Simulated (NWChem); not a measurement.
```json
[
 {"": "A", "SMILES": "OB(Cl)Cl", "formula": "BHOCl2", "geometry optimised at": "PBE0/def2-SVP"},
 {"": "B", "SMILES": "O=C=[N][Al]([OH])[OH]", "formula": "CH2AlNO3", "geometry optimised at": "PBE-D3(BJ)/def2-SVP"},
 {"": "C", "SMILES": "FC=C=C(Cl)Cl", "formula": "C3HCl2F", "geometry optimised at": "PBE0/def2-SVP"},
 {"": "D", "SMILES": "[NH]=[Mo](=[O])([NH2])[F]", "formula": "MoN2H3OF", "geometry optimised at": "PBE0/def2-SVP"}
]
```

Problem. Rank by dipole moment, lowest first, as NWChem gives it at PBE/def2-SVP; def2 core potentials past Kr. Flexible species stand in one conformer each, which need not be the lowest.

Solution. C (1.10 D), A (1.92 D), B (2.68 D), D (3.07 D)
